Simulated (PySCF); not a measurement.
What settings do to a single point of At(CH3)F2

The sound run of At(CH3)F2 (singlet) uses PySCF 2.14.0, RKS PBE, At def2-SVP with ECP60, C def2-SVP, H def2-SVP, F def2-SVP; non-relativistic Hamiltonian with scalar-relativistic core potentials where named; density fitting; no spin-orbit coupling, grid (50, 194), threshold 1e-8 Eh and 55 cycles, at the relaxed geometry:

```xyz
7

At   -0.3635    0.0000   -0.3146
C     1.8668    0.0000   -0.6479
H     2.0401    0.0000   -1.7368
H     2.2039    0.9302   -0.1599
H     2.2039   -0.9302   -0.1599
F    -0.2129    2.1256   -0.3318
F    -0.2129   -2.1256   -0.3318
```

There At1 has a Mulliken charge of 0.83 e and the dipole about the centre of mass is 1.03 D. Each run below changes one thing and starts from free metal ions and neutral atoms unless it says otherwise; with 55 cycles, smearing, a level shift and second-order steps follow where DIIS fails, and their cycles count. Energy shifts count from the sound run.

```csv
change,outcome,cycles,energy shift (eV),largest force component (eV/Å),charge on At1 (e),dipole about the centre of mass (D)
"start from the bare core Hamiltonian, limit 88 cycles",converged,14,0.0000,0.01,0.83,1.03
"C2 put 0.5 Å from At1, limit 96 cycles",not converged,96,–,–,–,–
```

(1) One further run converged with energy shift (eV) -0.0321, largest force component (eV/Å) 0.25, charge on At1 (e) 0.83, dipole about the centre of mass (D) 1.04. Which change was it?
A. all coordinates × 0.94
B. grid (40, 110)
C. threshold 0.0001

(2) And the other changes listed?

Forces carry noise of the integration grid, about 0.01 to 0.03 eV/Å.

A frequency check found unstable modes (1, the lowest at -26 cm⁻¹), so the relaxed geometry is a saddle point, or these are noise.

Answers

(1) B.

(2) 
```tsv
change	outcome	cycles	energy shift (eV)	largest force component (eV/Å)	charge on At1 (e)	dipole about the centre of mass (D)
all coordinates × 0.94	converged	9	0.73	3.00	0.85	0.90
threshold 0.0001	converged	7	0.0000	0.01	0.83	1.03
```

Time and hardware: 7 timed runs behind this (inputs of 7 atoms; 1 unconverged or failed) lasted 2.4 to 36 s of wall time each (median 3.6 s), on 2 threads of Arm Neoverse V1. The hosts were shared, so the times are rough.
